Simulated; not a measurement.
Reactions of F2GeH4OSi (`[F][GeH]([F])[O][SiH3]`).

Gas-phase electronic energies from the program, PBE0-D4/def2-TZVP geometries. CCSD(T)/CBS adds triple-zeta CCSD(T) − MP2 to the extrapolated MP2 energy (def2 sets, frozen cores). This one scheme is used for every species, atoms too. DFT in def2-TZVPP. No spin–orbit coupling; open shells (•) take unrestricted orbitals. Spin–orbit coupling would lower the free atoms: a little for F, O, Si; clearly for Ge. For Ge outer-core shells are correlated without core-valence functions, so the limit isn't a true one: a few kJ/mol of doubt a bond, and 10 to 20 or more in all where bonds break to atoms. Scalar relativity is left out up to krypton. Each species was taken in one conformer, which may not be the lowest.

| reaction | r2SCAN-D4 (eV) | HF/CBS(def2) (eV) | CCSD(T)/CBS(def2) (eV) |
| --- | --- | --- | --- |
| `[F][GeH]([F])[O][SiH3]` + `CCO` → `CC[O][GeH]([F])[F]` + `O[SiH3]` | 0.15 | 0.25 | 0.17 |
| `[F][GeH]([F])[O][SiH3]` + CH₃NH₂ → `C[NH][GeH]([F])[F]` + `O[SiH3]` | 0.34 | 0.49 | 0.33 |
| `[F][GeH]([F])[O][SiH3]` + CH₃OH → `C[O][GeH]([F])[F]` + `O[SiH3]` | 0.09 | 0.20 | 0.12 |
| `[F][GeH]([F])[O][SiH3]` + `[SiH3]P` → `[SiH3]P[SiH3]` + `[OH][GeH]([F])[F]` | 0.65 | 1.05 | 0.71 |
| `[F][GeH]([F])[O][SiH3]` → 2 F• + Ge• + 4 H• + O• + Si• | 32.15 | 23.49 | 32.39 |
| `[F][GeH]([F])[O][SiH3]` + H₂ → `[F][GeH2][O][SiH3]` + H–F | 0.67 | 0.61 | 0.55 |
| `[F][GeH]([F])[O][SiH3]` → `[OH][GeH]([F])[F]` + `[SiH2]` | 3.62 | 3.50 | 3.46 |
| `[F][GeH]([F])[O][SiH3]` + `C=CN[SiH2]Cl` → `C=CN([SiH3])[SiH2]Cl` + `[OH][GeH]([F])[F]` | 0.64 | 0.95 | 0.61 |

Largest T1 diagnostic: 0.014, for `[SiH2]`.

Wall-clock times of runs on species here (2 to 14 atoms): PBE0-D4/def2-TZVPP single point (17 runs), 0.05 to 17 s each on 2 to 4 threads, plus one NVIDIA H100 GPU for 2 of the runs; PBE0-D4/def2-TZVP vibrational analysis (15 runs), 0.15 s to 3.4 min each on 2 to 4 threads, plus one NVIDIA H100 GPU for one of the runs. They ran on various AMD EPYC, Arm Neoverse and Intel Xeon processors (where recorded). Some hosts and some GPUs were shared with other jobs. The program was a development build.
